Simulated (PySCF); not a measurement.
**Nuclear quadrupole coupling in `C=C[C@@H]1CO[C@@H]1F`**

Compound: C₅H₇FO.
Z-matrix (Å and degrees, GFN2-xTB geometry), rows numbered from 1:
```
C 
C   1  1.3201
C   2  1.4878  1  123.74
C   3  1.5431  2  117.23  1  -131.83
O   4  1.4353  3   91.03  2  -122.06
C   5  1.3937  4   92.71  3     5.67
F   6  1.3699  3  113.74  2     7.52
H   1  1.0759  2  121.64  3   179.95
H   1  1.0779  2  121.94  3     0.04
H   2  1.0810  1  120.94  3   179.42
H   3  1.0899  2  111.36  1     1.00
H   4  1.0907  3  116.34  2   123.18
H   4  1.0927  3  114.66  2    -7.56
H   6  1.0971  3  118.81  2  -118.21
```

Field gradients from the PBE0/pcSseg-1 density (PySCF, non-relativistic), principal values in atomic units, ordered |Vxx| ≤ |Vyy| ≤ |Vzz|:

```tsv
atom	Vxx	Vyy	Vzz
O5	0.0280	1.7621	-1.7901
```

Q: Find the asymmetry η = (Vxx − Vyy)/Vzz and the couplings χ = eQV/h (234.96 MHz × Q in barn × V in au), with Q(17O) = −0.0256 b.

A: 
```csv
atom,environment,nucleus,η,χzz (MHz),χxx (MHz),χyy (MHz)
O5,cyclic ether oxygen,17O,0.97,10.77,-0.17,-10.60
```

At O5 η is above 0.9: Vyy and Vzz are nearly equal in size and opposite in sign, so a small change could swap them and flip the sign of χzz. 

Q: What is Vzz at O5 in SI units (1 au = 9.71736 × 10²¹ V/m²)?

A: -1.7901 au = -17.395 × 10²¹ V/m².

Q: And the gradient at the other heavy atoms, for which no coupling is worked out here?

A: 
| atom | environment | Vzz (au) | η |
| --- | --- | --- | --- |
| C1 | terminal =CH2 carbon | 0.315 | 0.40 |
| C2 | alkene CH carbon | 0.319 | 0.65 |
| C3 | allylic carbon | 0.067 | 0.75 |
| C4 | sp3 carbon bound to oxygen | 0.386 | 0.33 |
| C6 | sp3 C–F carbon | -0.417 | 0.98 |
| F7 | alkyl fluorine | 2.834 | 0.09 |

Q: What couplings would deuterons (Q(2H) = 0.00286 b) have in place of the hydrogens, at this geometry?

A: 
```csv
atom,bonded to,bond length (Å),Vzz (au),η,χzz (kHz)
H8,C1,1.076,0.3387,0.05,228
H9,C1,1.078,0.3349,0.06,225
H10,C2,1.081,0.3229,0.07,217
H11,C3,1.090,0.3045,0.03,205
H12,C4,1.091,0.2999,0.05,202
H13,C4,1.093,0.2943,0.04,198
H14,C6,1.097,0.2805,0.04,188
```

One conformer (not necessarily the lowest) at the GFN2-xTB geometry, without solvent, vibrations or thermal averaging. GFN2-xTB bond lengths can be off by several hundredths of an ångström, more for odd bonds, and the gradients follow them. The basis is small and wasn't made for field gradients, so the couplings can be 20 % off.

Timing: the PBE0/pcSseg-1 NMR shielding run behind this (14 atoms in its input) took 32 s (wall time) on one thread of Intel Xeon Platinum 8259CL, with a peak memory of 0.72 GiB. The host was shared, so the time is rough.
